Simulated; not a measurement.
Coupled-cluster diagnostics for the cluster CoC4.

Geometry of the doublet (r2SCAN-D4/def2-SVP):

```tsv
atom	x (Å)	y (Å)	z (Å)
Co1	2.752	-0.973	0.478
C2	1.117	-0.395	0.189
C3	-2.506	0.885	-0.421
C4	-1.296	0.460	-0.230
C5	-0.067	0.023	-0.017
```

Correlated methods freeze 9 core orbitals; core or outer-core shells of Co are correlated, in sets that lack core-valence functions. Another isomer (quartet) lies 0.26 eV lower at PBE0-D4/def2-TZVP; other spin states weren't run for this one.

Q: Estimate the CCSD(T) correlation energy, the shares of MP2 and (T), T1 and the reference's ⟨S²⟩ for: charge 0, doublet, own geometry in def2-TZVPP; and the rough time on 4 threads of Arm Neoverse N1 on a shared host.

A: 
| state | basis | correlation (eV) | MP2 share (%) | (T) share (%) | T1 | ⟨S²⟩ (pure) | wall time | remarks |
| --- | --- | --- | --- | --- | --- | --- | --- | --- |
| charge 0, doublet, own geometry | def2-TZVPP | -32.424 | 90.1 | 4.2 | 0.146 | 3.35 (0.75) | 15 min | flagged by the program, large T1, spin-contaminated |
Customary marks for T1 are 0.02 (closed shells), 0.045 (open shells) and about 0.05 (3d metals). T1 exceeds 0.02 in 1 of 1 rows and 0.045 in 1; the higher it lies, the less the single-reference result can be trusted.
